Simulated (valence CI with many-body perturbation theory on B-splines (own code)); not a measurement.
## Level structure of Bk⁴⁶⁺

Method: valence CI with perturbative core correlation (CI+MBPT): five valence electrons over a frozen Dirac-Fock core [Kr] 4d10, radial functions for each j: 7 s, 7 p, 7 d, 7 f, 4 g, 2 h, with the one-electron correlation potential Σ1, the two-electron term Σ2, the three-electron term Σ3, Breit, model QED; selected CI, second order for the rest, scaled by the run's own slope (own B-spline code, finite nucleus).

No measured spectrum was set against this ion. As an estimate, large intervals hold to a few tenths of a per cent, small ones and those within an open d or f shell to about a per cent. Among the levels kept, up to 920 cm⁻¹ of a level comes from second order outside the variational space, and about a tenth of that is noise between levels of different J, which matters for small intervals. Only levels of the ground parity were solved; by the run's estimate the other parity begins above the list, which can be wrong where configurations are misplaced.

Levels 91 to 135 of 194, with energies above the lowest level, (4f5/2^5) J=5/2. "Leading %" is the weight of the configuration and term that name the level; weights of strongly mixed levels are sums over their largest components and can fall short. In the jj column 3d3/2^4 stands for four electrons in 3d with j = 3/2. Lifetimes count E1, E2, E3, M1 and M2 decay at the calculated energies, and are blank where another channel may lead or the interval is too uncertain; long ones can be off by a factor of two.

```
No.  Configuration  Term     J  E (eV)  Leading %  Lifetime              Leading jj      g
 91            4f5   4D°   1/2  62.900         56            4f5/2^3 4f7/2^2 (68 %)  0.693
 92            4f5   2D°   3/2  63.095         38   8.18 μs  4f5/2^2 4f7/2^3 (77 %)  1.278
 93            4f5   2H°   9/2  63.293         34   16.6 μs  4f5/2^2 4f7/2^3 (84 %)  1.067
 94            4f5   4F°   5/2  63.554         30   10.1 μs  4f5/2^2 4f7/2^3 (68 %)  1.069
 95            4f5   2F°   7/2  63.694         51   17.0 μs  4f5/2^2 4f7/2^3 (58 %)  1.097
 96            4f5   4I°  13/2  64.050         50            4f5/2^2 4f7/2^3 (89 %)  1.067
 97            4f5   2F°   7/2  64.475         31   13.3 μs  4f5/2^2 4f7/2^3 (81 %)  1.077
 98            4f5   4G°   5/2  65.088         20   7.98 μs  4f5/2^2 4f7/2^3 (77 %)  1.078
 99            4f5   2H°  11/2  65.671         40            4f5/2^2 4f7/2^3 (87 %)  1.036
100            4f5   2L°  17/2  65.777         90   26.9 μs  4f5/2^2 4f7/2^3 (93 %)  1.048
101            4f5   2P°   3/2  65.906         31   12.5 μs  4f5/2^2 4f7/2^3 (82 %)  1.024
102            4f5   4I°   9/2  65.932         31            4f5/2^2 4f7/2^3 (64 %)  0.989
103            4f5   4H°  13/2  66.359         34            4f5/2^2 4f7/2^3 (90 %)  1.085
104            4f5   2G°   9/2  66.559         35            4f5/2^2 4f7/2^3 (48 %)  1.051
105            4f5   2I°  11/2  66.640         44            4f5/2^2 4f7/2^3 (91 %)  1.027
106            4f5   2G°   7/2  67.092         33            4f5/2^2 4f7/2^3 (57 %)  1.054
107            4f5   2F°   5/2  67.765         38   20.1 μs  4f5/2^2 4f7/2^3 (85 %)  1.076
108            4f5   2K°  15/2  68.075         54            4f5/2^2 4f7/2^3 (86 %)  1.075
109            4f5   2H°   9/2  68.148         38            4f5/2^2 4f7/2^3 (86 %)  0.995
110            4f5   4G°   7/2  69.165         37            4f5/2^2 4f7/2^3 (90 %)  1.140
111            4f5   2D°   3/2  69.606         40            4f5/2^2 4f7/2^3 (52 %)  0.935
112            4f5   2K°  13/2  69.829         36            4f5/2^2 4f7/2^3 (89 %)  1.036
113            4f5   2I°  11/2  70.099         41            4f5/2^2 4f7/2^3 (81 %)  1.041
114            4f5   2F°   7/2  70.343         31            4f5/2^2 4f7/2^3 (77 %)  1.120
115            4f5   2M°  17/2  70.504         53            4f5/2^2 4f7/2^3 (92 %)  1.039
116            4f5   2P°   1/2  71.259         58            4f5/2^2 4f7/2^3 (91 %)  1.049
117            4f5   2H°   9/2  71.335         35            4f5/2^2 4f7/2^3 (72 %)  1.022
118            4f5   2I°  13/2  71.766         51            4f5/2^2 4f7/2^3 (85 %)  1.043
119            4f5   2K°  15/2  72.269         36            4f5/2^2 4f7/2^3 (52 %)  1.077
120            4f5   2F°   5/2  72.534         52            4f5/2^2 4f7/2^3 (63 %)  0.973
121            4f5   2M°  19/2  72.846         95            4f5/2^2 4f7/2^3 (97 %)  1.043
122            4f5   2F°   5/2  73.351         44            4f5/2^2 4f7/2^3 (51 %)  1.001
123            4f5   4F°   9/2  73.798         37            4f5/2^2 4f7/2^3 (90 %)  1.135
124            4f5   2K°  15/2  73.834         49            4f5/2^2 4f7/2^3 (56 %)  1.082
125            4f5   4H°  11/2  73.954         39            4f5/2^2 4f7/2^3 (90 %)  1.081
126            4f5   4F°   3/2  74.110         48            4f5/2^2 4f7/2^3 (95 %)  0.853
127            4f5   4I°  13/2  74.325         34   4.70 μs    4f5/2 4f7/2^4 (77 %)  1.074
128            4f5   2H°   9/2  75.252         41            4f5/2^2 4f7/2^3 (71 %)  1.054
129            4f5   4D°   1/2  75.524         49            4f5/2^2 4f7/2^3 (56 %)  0.616
130            4f5   4D°   5/2  75.924         34   5.59 μs  4f5/2^2 4f7/2^3 (55 %)  1.177
131            4f5   4I°  11/2  76.136         32            4f5/2^2 4f7/2^3 (76 %)  1.035
132            4f5   2F°   7/2  76.163         26              4f5/2 4f7/2^4 (49 %)  1.040
133            4f5   4K°  17/2  76.712         48              4f5/2 4f7/2^4 (96 %)  1.103
134            4f5   2D°   3/2  77.439         50            4f5/2^2 4f7/2^3 (58 %)  1.124
135            4f5   2M°  19/2  77.939         47              4f5/2 4f7/2^4 (98 %)  1.071
```

Where two levels of one J and parity lie close, their mixing, g and order are uncertain.

Time and hardware: the calculation behind this needed 5 min (wall time) on one thread of Intel Xeon at 2.3 GHz. The host was shared, so the time is rough.
